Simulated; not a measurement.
`C#[C][Hf]([OH])([F])[F]` + `CC(F)Br` → `[OH][Hf]([F])([F])[Br]` + `C#CC(C)F` at 500 K and 1 bar (formal exchange of groups at the Hf–C bond).

Gas-phase electronic energies from the program, PBE0-D4/def2-TZVP geometries. CCSD(T)/CBS is the MP2 limit (def2-TZVPP, def2-QZVPP) plus CCSD(T) − MP2 in def2-TZVPP, frozen cores. def2 core potentials past Kr. For Br, Hf outer-core shells are correlated without core-valence functions, which leaves a few kJ/mol of doubt a bond. Scalar relativity is left out up to krypton. One conformer a species, not always the lowest.

```tsv
species	CCSD(T)/CBS energy (Eh)	H − E (kJ/mol)	S (J/(mol·K))
`C#[C][Hf]([OH])([F])[F]`	-400.15295	144.3	470.2
`CC(F)Br`	-2751.62079	185.7	348.3
`[OH][Hf]([F])([F])[Br]`	-2896.89429	90.9	445.6
`C#CC(C)F`	-254.93656	241.6	362.3
```

H − E and S are ideal-gas, rigid-rotor, harmonic terms from PBE0-D4/def2-TZVP, for one conformer and one mirror image of each species. 1 Eh = 2625.50 kJ/mol, R = 8.31446 J/(mol·K).

By hand: ΔE, ΔH, ΔS and ΔG.

ΔE = (-2896.89429) + (-254.93656) − (-400.15295) − (-2751.62079) = -0.05711 Eh = -149.9 kJ/mol. Δ(H − E) = 90.9 + 241.6 − 144.3 − 185.7 = 2.5, so ΔH = -147.4 kJ/mol. ΔS = 445.6 + 362.3 − 470.2 − 348.3 = -10.6 J/(mol·K). ΔG = -147.4 − 500 × (-10.6)/1000 = -142.1 kJ/mol.

By hand: the equilibrium constant, and the temperature at which ΔG would vanish if ΔH and ΔS stayed fixed.

log₁₀ K = −ΔG/(RT ln 10) = 14.8. ΔG = 0 at ΔH/ΔS = 13906 K, far beyond where these terms or the molecules hold.

The number of gas molecules stays the same, so ΔS is small and ΔH decides. A doubt of 5 kJ/mol in ΔE shifts log₁₀ K by 0.5 here. Other conformers and mirror images would add mixing entropy, several J/(mol·K) or more a flexible species. These are equilibria of isolated gas molecules and say nothing of rates. Largest T1 diagnostic: 0.016 (customary marks: 0.02 for closed shells, 0.045 for open ones).

Wall times of runs on species here (6 to 10 atoms): PBE0-D4/def2-TZVPP single point (4 runs), 2.8 to 3.9 s each; MP2/def2-QZVPP single point (4 runs), 14 to 34 s each; PBE0-D4/def2-TZVP relaxation (4 runs), 24 to 40 s each; PBE0-D4/def2-TZVP vibrational analysis (4 runs), 98 s to 3.2 min each; CCSD(T)/def2-TZVPP single point (4 runs), 2.4 to 4.4 min each. They ran on 2 to 4 threads of Arm Neoverse V1 or Arm Neoverse V2 (where recorded). Some hosts were shared, and the program was a development build.
